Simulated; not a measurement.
Complexes of Ni with 8 d electrons: gap (eV) at several levels, gas phase, relaxed structures. HOMO and LUMO are taken over both spins. Singlets are spin-restricted. Names give formal oxidation states. A dash marks a value that wasn't run or was left out as unsound. The structures are stationary points that may keep the symmetry of their start. Remarks come from the PBE and PBE0 runs and from stability tests at other levels; not every state was tested.

| species | state | geometry | PBE-D4/def2-SVP | PBE-D4/def2-TZVP | r2SCAN-D4/def2-TZVP | PBE0-D4/def2-SVP | PBE0-D4/def2-TZVP | remarks |
| --- | --- | --- | --- | --- | --- | --- | --- | --- |
| trans-NiH2(PH3)2 (NiP2H8) | singlet | PBE-D4/def2-SVP | 2.73 | 2.95 | 3.28 | 5.67 | 5.80 | – |
| Ni(bpy)Br2 (C10H8Br2N2Ni) | singlet | r2SCAN-D4/def2-SVP | 1.12 | 1.28 | 1.52 | 2.74 | 2.92 | triplet lower at PBE0, restricted SCF unstable in HF |
| trans-[Ni(NH3)2(en)2]2+ (C4H22N6Ni²⁺) | triplet | PBE-D4/def2-SVP | 2.03 | 1.89 | 3.25 | 6.54 | 6.32 | – |
| trans-NiCl2(PH3)2 (NiP2H6Cl2) | triplet | PBE-D4/def2-SVP | 0.28 | 0.08 | 1.02 | 4.00 | 3.74 | singlet lower at PBE0, near-degenerate levels |
| Ni(dadMe)Me2 (C6H14N2Ni) | singlet | PBE-D4/def2-SVP | 0.68 | 0.80 | 0.99 | 3.01 | 3.02 | restricted SCF unstable in HF |
| cis-Ni(CN)2(CO)2 (NiC4N2O2) | singlet | PBE0-D4/def2-SVP | 3.02 | 3.11 | 3.41 | 5.24 | 5.25 | – |

**Question.** Estimate the rows for [Ni(dmso-O)(H2O)5]2+ (C2H16NiO6S²⁺) (triplet, PBE-D4/def2-SVP geometry); [Ni(NH3)4]2+ (NiN4H12²⁺) (singlet, PBE0-D4/def2-SVP geometry); NiCl2 (triplet, PBE-D4/def2-TZVP geometry).

**Answer.** 
```json
{"species": "[Ni(dmso-O)(H2O)5]2+ (C2H16NiO6S²⁺)", "state": "triplet", "geometry": "PBE-D4/def2-SVP", "PBE-D4/def2-SVP": "1.90", "PBE-D4/def2-TZVP": "1.83", "r2SCAN-D4/def2-TZVP": "3.04", "PBE0-D4/def2-SVP": "6.09", "PBE0-D4/def2-TZVP": "5.81", "remarks": "–"}
{"species": "[Ni(NH3)4]2+ (NiN4H12²⁺)", "state": "singlet", "geometry": "PBE0-D4/def2-SVP", "PBE-D4/def2-SVP": "1.52", "PBE-D4/def2-TZVP": "1.65", "r2SCAN-D4/def2-TZVP": "2.07", "PBE0-D4/def2-SVP": "5.70", "PBE0-D4/def2-TZVP": "–", "remarks": "restricted SCF unstable"}
{"species": "NiCl2", "state": "triplet", "geometry": "PBE-D4/def2-TZVP", "PBE-D4/def2-SVP": "0.85", "PBE-D4/def2-TZVP": "0.81", "r2SCAN-D4/def2-TZVP": "1.97", "PBE0-D4/def2-SVP": "4.65", "PBE0-D4/def2-TZVP": "4.62", "remarks": "–"}
```

Timing: 96 timed runs behind this (inputs of 3 to 33 atoms) needed 0.95 s to 2.5 min of wall time each (median 12 s), on 2 to 8 threads of various AMD EPYC, Arm Neoverse and Intel Xeon processors. Of these: PBE-D4/def2-SVP single point (9 runs, 3 to 33 atoms), 0.95 to 10 s each on 2 to 8 threads; PBE-D4/def2-TZVP relaxation (3 atoms), 12 s on 2 threads; PBE0-D4/def2-SVP relaxation (2 runs, 9 to 17 atoms), 9.5 to 27 s each on 4 threads; PBE0-D4/def2-TZVP single point (21 runs, 3 to 33 atoms), 2.2 s to 2.1 min each on 2 to 8 threads. The times give a sense of scale, and aren't a controlled comparison. The hosts were shared, so the times are rough. The program was a development build.
